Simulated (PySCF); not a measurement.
Job file and geometry (Å, from GFN2-xTB) of an NMR shielding run on SMILES C=C1C[C@@H]([GeH2][Cl])[C@@H]1F, C$_{5}$H$_{8}$ClFGe, GIAO PBE0/pcSseg-1 NMR shielding, non-relativistic, gas phase (PySCF); density fitting, a coarse starting grid and PySCF grid level 2 are the driver's defaults:

```
$ OMP_NUM_THREADS=1 python probes_run.py task.json out

{"job": {"kind": "nmr", "xc": "PBE0", "basis": "pcSseg-1"}, "charge": 0, "multiplicity": 1}
C     -2.672845     0.202427    -0.466718
C     -1.371988     0.054374    -0.334037
C     -0.215424    -0.098500    -1.285230
C      0.654873    -0.558644    -0.094394
Ge     2.394173     0.359006     0.195073
Cl     3.221701    -0.213577     2.032245
C     -0.482453    -0.159087     0.861714
F     -0.880875    -1.134050     1.742901
H     -3.323118     0.228095     0.390925
H     -3.134604     0.293223    -1.435270
H      0.104151     0.847917    -1.725280
H     -0.356218    -0.826360    -2.083233
H      0.780096    -1.641846    -0.081584
H      2.173771     1.859322     0.221882
H      3.396222     0.055902    -0.899371
H     -0.295061     0.740740     1.462302
```

Problem. Write the output of this run.

Solution. 
```
coarse grid: 64712 points
cycle   1  E = -2831.2533109107  dE =  3.932e-01  |g| = 1.021e+00  |ddm| = 3.855e+00
cycle   2  E = -2831.1917573818  dE =  6.155e-02  |g| = 1.169e+00  |ddm| = 1.488e+00
cycle   3  E = -2831.3585508693  dE = -1.668e-01  |g| = 1.275e-01  |ddm| = 9.662e-01
cycle   4  E = -2831.3604931836  dE = -1.942e-03  |g| = 7.062e-02  |ddm| = 1.532e-01
cycle   5  E = -2831.3613968595  dE = -9.037e-04  |g| = 1.242e-02  |ddm| = 6.499e-02
cycle   6  E = -2831.3614308766  dE = -3.402e-05  |g| = 4.400e-03  |ddm| = 1.363e-02
cycle   7  E = -2831.3614351392  dE = -4.263e-06  |g| = 1.056e-03  |ddm| = 4.276e-03
final grid: 135408 points
cycle   8  E = -2831.3614265082  dE =  1.029e-07  |g| = 1.402e-03  |ddm| = 3.178e-03
cycle   9  E = -2831.3614258975  dE =  6.107e-07  |g| = 2.154e-03  |ddm| = 2.998e-03
cycle  10  E = -2831.3614269515  dE = -1.054e-06  |g| = 2.574e-04  |ddm| = 1.755e-03
cycle  11  E = -2831.3614269667  dE = -1.516e-08  |g| = 4.963e-05  |ddm| = 2.465e-04
cycle  12  E = -2831.3614269671  dE = -4.020e-10  |g| = 4.786e-06  |ddm| = 4.387e-05
converged SCF energy = -2831.3614269671

GIAO shielding tensors (ppm)
atom      isotropic    diamagn.    paramagn.     s11        s22        s33       span
  0 C       67.109     251.688    -184.580    -45.489     78.690    168.125    213.614
  1 C       30.788     265.070    -234.283    -77.090     37.571    131.882    208.972
  2 C      159.608     248.076     -88.468    146.322    157.221    175.281     28.959
  3 C      153.749     253.562     -99.812    136.641    151.551    173.056     36.415
  4 Ge    1359.301    2754.245   -1394.944   1241.242   1333.032   1503.629    262.387
  5 Cl    1046.072    1147.672    -101.600   1002.147   1035.353   1100.715     98.568
  6 C       92.381     241.244    -148.863     59.093     86.191    131.858     72.765
  7 F      349.826     472.172    -122.346    304.490    363.918    381.069     76.578
  8 H       25.833      29.750      -3.917     22.108     24.838     30.554      8.446
  9 H       26.176      29.430      -3.254     22.714     25.298     30.517      7.804
 10 H       29.454      30.637      -1.183     25.023     29.621     33.718      8.695
 11 H       28.850      30.267      -1.416     24.740     26.718     35.093     10.354
 12 H       29.044      31.160      -2.116     25.579     28.868     32.685      7.106
 13 H       26.685      27.906      -1.221     19.929     22.483     37.645     17.716
 14 H       26.425      27.249      -0.824     19.119     21.942     38.213     19.094
 15 H       26.158      30.506      -4.348     23.736     26.712     28.027      4.291
```

Relativistic effects, spin–orbit coupling among them, are left out; they matter for Ge and for the light atoms bonded to it.

Size and cost of the density-fitted run: 207 basis functions, 40 s wall time on 1 thread of an Arm Neoverse V2, shared host; peak memory 1 GiB.
